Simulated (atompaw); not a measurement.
## Pseudopotential generation for uranium: PAW (atompaw), PBE, scalar-relativistic.

```json
{"Element": "U (Z = 92)", "Generator": "atompaw 4.2.0.5", "Type": "PAW", "Functional": "PBE", "Relativity": "scalar-relativistic", "Frozen core": "[Xe] 4f14 5d10", "Valence charge": "14", "Reference configuration": "5f3 6s2 6p6 6d1 7s2 7p0", "Partial waves": "6s (bound): rc 1.80 bohr; 7s (bound): rc 3.00 bohr; 6p (bound): rc 3.00 bohr; 7p (bound, empty): rc 3.00 bohr; 6d (bound): rc 3.00 bohr; 6d channel at 1.7 Ry: rc 3.00 bohr; 5f (bound): rc 1.15 bohr; 5f channel at 0.25 Ry: rc 1.15 bohr", "Local potential": "bessel scheme, radius 2.65 bohr", "Core correction": "smooth core density matched at 1.85 bohr", "Augmentation charge": "besselshape compensation charge, radius 2.90 bohr; PAW radius 3.00 bohr; waves and projectors: custom rrkj gramschmidtortho"}
```

All-electron outer shells of the reference configuration (PBE, scalar-relativistic, ld1.x):

```csv
shell,level (eV),outermost node (bohr),outermost maximum (bohr)
5p,-207.22,0.41,0.71
5d,-98.98,0.43,0.80
6s,-47.86,0.78,1.35
6p,-23.24,0.89,1.61
7s,-4.23,1.75,3.50
5f,-3.34,0.44,1.05
6d,-2.33,1.07,2.41
7p,-1.15,2.22,4.97
```

Question: Does the generator finish with these settings?

Answer: Yes, a potential is produced.

Question: Estimate the cutoffs (Ry, on a coarse ladder) from which the occupation-weighted sum of valence levels, in a spherical-Bessel basis at the reference potential, stays within 10 and 1 mRy of its value at 400 Ry.

Answer: 100 Ry and 160 Ry.

Question: What does a ghost test show?

Answer: No extra level below or beside the all-electron valence levels (s, p, d, f tested).

Question: Is the overlap operator S = 1 + Σ q|β⟩⟨β| positive definite (Bessel basis up to 400 Ry)?

Answer: Yes: its lowest eigenvalue is 0.09 (p channel).

Question: Which valence shell sets the plane-wave cutoff?

Answer: 5f: its level needs 140 Ry to come within 1 mRy, against 18 Ry for 6s.

Run time: the atompaw run behind this took 14 s on one thread (processor not recorded).
